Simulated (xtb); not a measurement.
C4H9, charge -1, singlet, geometry from GFN2-xTB.

The xtb input:
```
$ xtb mol.xyz --gfn 2 --chrg -1 --alpb chcl3 --json

# file mol.xyz
13

C      0.00360706     0.07275878     0.35852744
H      0.01413019    -0.02455558     1.49184561
C      0.00197210     1.48905250    -0.21294948
H     -0.87836911     2.02265113     0.26479170
H      0.89409793     2.01789160     0.24792523
C      1.24251803    -0.68650164    -0.13018073
H      1.27251834    -0.67330054    -1.21910898
H      2.14853428    -0.20354655     0.23586489
H      1.24765967    -1.73021109     0.20964392
C     -1.24843893    -0.67981278    -0.10647724
H     -1.29908454    -0.66639513    -1.19463808
H     -1.25271749    -1.72349693     0.23343705
H     -2.14471882    -0.19201806     0.27671870
```

Q: What does this run give for the HOMO-LUMO gap, total energy, partial charges in atom order?

A: 
```
Quantity                                                                                                                                                Result
-----------------------------  -------------------------------------------------------------------------------------------------------------------------------
HOMO-LUMO gap                                                                                                                                          9.08 eV
total energy                                                                                                                                       -13.3183 Eh
partial charges in atom order  C1 0.00, H2 -0.11, C3 -0.33, H4 -0.21, H5 -0.21, C6 -0.08, H7 0.02, H8 0.00, H9 -0.01, C10 -0.08, H11 0.02, H12 -0.01, H13 0.00
```
